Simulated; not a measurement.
Correlation energies from several functionals, in hartree. Species: S6+ [Ne]; Ac3+ [Rn]; Lr3+ [Rn] 5f14; Mn [Ar] 3d5 4s2. Calculated with a radial shooting solver on a logarithmic mesh with Libxc functionals: non-relativistic Kohn-Sham, PBE, spin-polarised, spherical densities, point nucleus. Every spin shell is full or empty, so the densities are truly spherical. Functionals are evaluated on that one density, not self-consistently.

| functional | S6+ | Ac3+ | Lr3+ | Mn |
|---|---|---|---|---|
| PW92 | -0.92560 | -9.1867 | -10.980 | -2.0527 |
| VWN5 | -0.93031 | -9.2230 | -11.023 | -2.0627 |
| PZ | -0.92351 | -9.1979 | -10.994 | -2.0420 |
| PBEsol | -0.47371 | -6.0658 | -7.3619 | -1.2050 |
| P86 | -0.46795 | -6.0976 | -7.4004 | -1.1917 |
| PW91 | -0.44984 | -5.8217 | -7.0802 | -1.1376 |
| OP (B88) | -0.44930 | -4.6595 | -5.5637 | -1.0370 |
| TPSS | -0.40425 | -5.4239 | -6.6163 | -1.0469 |
| r2SCAN | -0.39257 | -5.4690 | -6.6789 | -1.0664 |
| B95 | -0.49809 | -6.7839 | -8.2989 | -1.2340 |

Cost: 4 timed runs behind this took 0.16 to 0.5 s of wall time each, on one thread (processor not recorded).
